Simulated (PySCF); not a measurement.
**Bk⁸⁸⁺: ionisation energy**

Bk⁸⁸⁺ [He] 2s2 2p5 [2p1/2^2 2p3/2^3, M_J = 3/2] → Bk⁸⁹⁺ [He] 2s2 2p4 [2p1/2^2 2p3/2^2, M_J = 2], as a difference of total energies. Calculation: PySCF 2.14, in an even-tempered Gaussian basis (16 s from 90 bohr⁻², ratio 2.4; 14 p from 120 bohr⁻², ratio 2.4; 5 d from 390 bohr⁻², ratio 2.6; 4 f from 590 bohr⁻², ratio 2.6); the two-component X2C-1e Hamiltonian. Correlated levels: nothing frozen; the 26 highest virtual spinors dropped. "Screened" scales the spin-orbit matrix elements by Boettger's factors to mimic the two-electron term; Breit and QED terms are absent.

| method | ionisation energy (eV) |
| --- | --- |
| GHF (spin-free) | 30171.0 |
| GMP2 (spin-free) | 30172.9 |
| GHF (screened spin-orbit) | 28869.5 |
| GMP2 (screened spin-orbit) | 28871.3 |

For this ion Breit and QED terms and the two-electron picture change, all absent here, outweigh the correlation shift from GHF to GMP2.

The spin-free rows relax to the high-spin LS determinant and lack the spin-orbit shift.

The labels give the starting determinants; with spin-orbit coupling the two ends relaxed to ⟨J²⟩ = 3.75, ⟨L²⟩ = 2.09, ⟨S²⟩ = 0.84 and ⟨J²⟩ = 6.00, ⟨L²⟩ = 3.38, ⟨S²⟩ = 1.40.

For comparison: 28800 ± 300 eV (theoretical estimate listed by NIST; NIST Atomic Spectra Database, ionization energies).
